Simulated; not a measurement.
Reaction (redistribution): `BOB` + `[SiH3][C](=S)[GeH3]` → `BC([SiH3])=S` + `B[O][GeH3]`

Program: an electronic-structure code. Geometries: PBE0-D4/def2-TZVP. ΔE: electronic, gas phase. CBS: MP2 limit from def2 TZ/QZ plus the TZ coupled-cluster correction, frozen cores. This one scheme is used for every species. Functionals use def2-TZVPP. For Ge outer-core shells are correlated without core-valence functions, which leaves a few kJ/mol of doubt a bond. Scalar relativity is left out up to krypton. Close contacts that the SMILES don't draw, and that count in the energies: S···B 2.10 Å in `BC([SiH3])=S`.

```csv
level,ΔE (kJ/mol),difference from CCSD(T)/CBS
r2SCAN-D4,10.2,-22.5
PBE0-D4,16.4,-16.3
HF/def2-TZVPP,53.4,20.7
MP2/def2-TZVPP,27.3,-5.4
SCS-MP2/def2-TZVPP,33.0,0.3
CCSD/def2-TZVPP,34.5,1.8
CCSD(T)/def2-TZVPP,29.0,-3.7
HF/def2-QZVPP,53.0,20.3
MP2/CBS(def2),31.0,-1.7
CCSD/CBS(def2),38.2,5.5
CCSD(T)/CBS,32.7,0
```

Largest T1 diagnostic among the species: 0.020.

From PBE to PBE0 (25 % exact exchange), in def2-TZVPP and without D4, ΔE moves by +9.8 kJ/mol. In def2-TZVPP, CCSD(T) changes the Hartree–Fock value by −24.4 kJ/mol (the triples alone add −5.5 kJ/mol) and MP2 changes it by −26.1 kJ/mol.

CCSD(T)/CBS has its own doubt, a few kJ/mol and more with outer-core shells, so smaller differences from it don't rank the levels.

Wall-clock times of runs on species here (7 to 10 atoms): PBE0-D4/def2-TZVPP single point (4 runs), 3.1 to 5.5 s each; PBE0-D4/def2-TZVP vibrational analysis (3 runs), 24 s to 2.5 min each. They ran on 2 to 4 threads of Arm Neoverse V1 or Intel Xeon Platinum 8259CL. The hosts were shared, so the times are rough. The program was a development build.
